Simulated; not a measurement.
[closo-1-(CN)B5H4]2- (CH4B5N²⁻), 11 atoms. Hardware: 4 threads of Arm Neoverse V2 on a shared host.

Correlated methods freeze 7 core orbitals. A multiply charged anion in the gas phase is held together partly by the finite basis.

How many basis functions does each of these runs have, and roughly what does it cost? LDA (SPW92)/def2-TZVPD, charge -2 singlet, energy, from earlier orbitals; r2SCAN-D4/def2-TZVPD, charge -2 singlet, energy, from earlier orbitals; PBE-D4/def2-TZVPD, charge -2 singlet, energy and forces, from earlier orbitals; CCSD(T)/def2-SVPD, charge -2 singlet, energy, from earlier orbitals; ωB97M-V/def2-TZVPD, charge -2 singlet, energy, from earlier orbitals; PBE0-D4/def2-SVPD, charge -2 singlet, relaxation, 4 steps; PBE0-D4/def2-TZVPD, charge -2 singlet, energy, from earlier orbitals; B3LYP-D4/def2-TZVPD, charge -2 singlet, energy, from earlier orbitals; MP2/def2-TZVPD, charge -2 singlet, energy, from earlier orbitals.

Other jobs shared the machine, so times can vary by a factor of up to 3. A dash marks memory too small to be measured apart from the calling script's.

```json
{"run": "LDA (SPW92)/def2-TZVPD, charge -2 singlet, energy, from earlier orbitals", "functions": "295", "fitting or Cholesky vectors": "1382", "wall time": "1.9 s", "peak host memory (GiB)": "–"}
{"run": "PBE-D4/def2-TZVPD, charge -2 singlet, energy and forces, from earlier orbitals", "functions": "295", "fitting or Cholesky vectors": "1382", "wall time": "3.7 s", "peak host memory (GiB)": "–"}
{"run": "B3LYP-D4/def2-TZVPD, charge -2 singlet, energy, from earlier orbitals", "functions": "295", "fitting or Cholesky vectors": "1382", "wall time": "4 s", "peak host memory (GiB)": "0.75"}
{"run": "PBE0-D4/def2-TZVPD, charge -2 singlet, energy, from earlier orbitals", "functions": "295", "fitting or Cholesky vectors": "1382", "wall time": "4 s", "peak host memory (GiB)": "0.75"}
{"run": "MP2/def2-TZVPD, charge -2 singlet, energy, from earlier orbitals", "functions": "295", "fitting or Cholesky vectors": "1907", "wall time": "5.5 s", "peak host memory (GiB)": "1"}
{"run": "r2SCAN-D4/def2-TZVPD, charge -2 singlet, energy, from earlier orbitals", "functions": "295", "fitting or Cholesky vectors": "1382", "wall time": "6 s", "peak host memory (GiB)": "–"}
{"run": "PBE0-D4/def2-SVPD, charge -2 singlet, relaxation, 4 steps", "functions": "172", "fitting or Cholesky vectors": "1395", "wall time": "8.5 s", "peak host memory (GiB)": "–"}
{"run": "ωB97M-V/def2-TZVPD, charge -2 singlet, energy, from earlier orbitals", "functions": "295", "fitting or Cholesky vectors": "1382", "wall time": "14 s", "peak host memory (GiB)": "1.1"}
{"run": "CCSD(T)/def2-SVPD, charge -2 singlet, energy, from earlier orbitals", "functions": "172", "fitting or Cholesky vectors": "1711", "wall time": "33 s", "peak host memory (GiB)": "2"}
```
